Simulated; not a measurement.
A set of 12 reactions (ligand exchange), with CCSD(T)/CBS values in kJ/mol:

| reaction | ΔE |
| --- | --- |
| `B[SiH]([SiH3])[SiH3]` + `[SiH3]C[AsH2]` → `B[AsH]C[SiH3]` + `[SiH3][SiH2][SiH3]` | -34.6 |
| `[GaH2][NH][SiH2]Br` + CH₃OH → `CO[SiH2]Br` + `[NH2][GaH2]` | -31.4 |
| `C[O][SbH][CH3]` + H–F → `C[O][SbH][F]` + CH₄ | -87.7 |
| `F[SiH]1C[SiH2]N1` + HCl → `Cl[SiH]1C[SiH2]N1` + H–F | 40.9 |
| `[SiH3][SiH2]B1C[SiH2]1` + NH₃ → `NB1C[SiH2]1` + `[SiH3][SiH3]` | -112.5 |
| `CO[B](F)[GaH2]` + NH₃ → `COB(N)F` + `[GaH3]` | -109.1 |
| `F[SiH2]O[SiH2]Cl` + `CO[SiH2]N` → `CO[SiH2]N[SiH2]Cl` + `O[SiH2]F` | 44.7 |
| `O/C(Cl)=N/[SiH3]` + `FC(F)(F)S` → `FC(F)(F)S[SiH3]` + `N=C(O)Cl` | -5.1 |
| `[SiH3][SiH2]B1C[SiH2]1` + CH₃NH₂ → `CN[SiH2][SiH3]` + `B1C[SiH2]1` | -28.1 |
| `[GeH3][CH]1N[SiH2]1` + `NB(O)F` → `NB(F)[O][GeH3]` + `C1N[SiH2]1` | -41.7 |
| `C=[CH][In]([CH3])[Cl]` + H–F → `C=[CH][In]([CH3])[F]` + HCl | 57.7 |
| `C[SiH](N)[GeH3]` + HCl → `C[SiH](Cl)[GeH3]` + NH₃ | -57.0 |

Computed with an electronic-structure code on PBE0-D4/def2-TZVP structures; ΔE is electronic, products minus reactants. CCSD(T)/CBS is the MP2 limit (def2-TZVPP, def2-QZVPP) plus CCSD(T) − MP2 in def2-TZVPP, frozen cores. This one scheme is used for every species. Functionals use def2-TZVPP. B3LYP here is the variant with VWN-RPA as its local correlation; programs differ in this. def2 core potentials past Kr. For As, Br, Ga, Ge, In, Sb outer-core shells are correlated without core-valence functions, which leaves a few kJ/mol of doubt a bond. Scalar relativity is left out up to krypton. Each species was taken in one conformer, which may not be the lowest.

**Question.** Give the mean, mean absolute and largest difference (level minus CCSD(T)/CBS, kJ/mol) for: r2SCAN-D4, B3LYP-D4, ωB97X-V, ωB97M-V, B2PLYP, r2SCAN, PBE0, B3LYP, HF/def2-TZVPP, SCS-MP2/def2-TZVPP, CCSD/def2-TZVPP, MP2/def2-QZVPP, SCS-MP2/def2-QZVPP, MP2/CBS(def2). (Estimate.)

**Answer.** Computed: 
```
             level  mean  mean absolute  largest
         r2SCAN-D4  -2.9            4.7    -14.9
          B3LYP-D4  -3.0            5.2    -15.1
           ωB97X-V  -4.3            5.7    -15.1
           ωB97M-V  -3.6            4.7    -11.4
            B2PLYP  -3.2            6.2    -13.3
            r2SCAN  -3.2            5.3    -16.0
              PBE0  -1.2            3.5      7.6
             B3LYP  -4.3            8.7    -21.4
     HF/def2-TZVPP  -7.3           14.9    -36.4
SCS-MP2/def2-TZVPP  -1.4            3.6     -8.1
   CCSD/def2-TZVPP  -0.3            3.8     -9.4
    MP2/def2-QZVPP  -0.5            2.6      5.1
SCS-MP2/def2-QZVPP  -2.0            3.6     -6.9
     MP2/CBS(def2)  -0.5            3.1     -6.5
```

The largest T1 diagnostic in the set is 0.015, for `[SiH3][SiH2]B1C[SiH2]1` (customary mark 0.02).

CCSD(T)/CBS is a level of theory with its own doubt, and the functionals carry their triple-zeta basis error, so these figures describe this set and don't rank the functionals.

Wall-clock times of runs on species here (2 to 14 atoms): PBE0-D4/def2-TZVPP single point (41 runs), 0.15 to 7.5 s each on 2 to 4 threads, plus one NVIDIA H100 GPU for one of the runs; r2SCAN-D4/def2-TZVPP single point (41 runs), 0.5 to 9 s each on 2 to 4 threads, plus one NVIDIA H100 GPU for one of the runs; wB97X-V/def2-TZVPP single point (41 runs), 0.4 to 15 s each on 2 to 4 threads, plus one NVIDIA H100 GPU for one of the runs; MP2/def2-QZVPP single point (32 runs), 4.9 to 59 s each on 2 to 4 threads, plus one NVIDIA H100 GPU for one of the runs; PBE0-D4/def2-TZVP relaxation (41 runs), 0.65 s to 3.1 min each on 2 to 4 threads, plus one NVIDIA H100 GPU for 3 of the runs; PBE0-D4/def2-TZVP vibrational analysis (36 runs), 1.2 s to 4.5 min each on 2 to 4 threads. They ran on various AMD EPYC, Arm Neoverse and Intel Xeon processors (where recorded). Some hosts and some GPUs were shared, and the program was a development build.
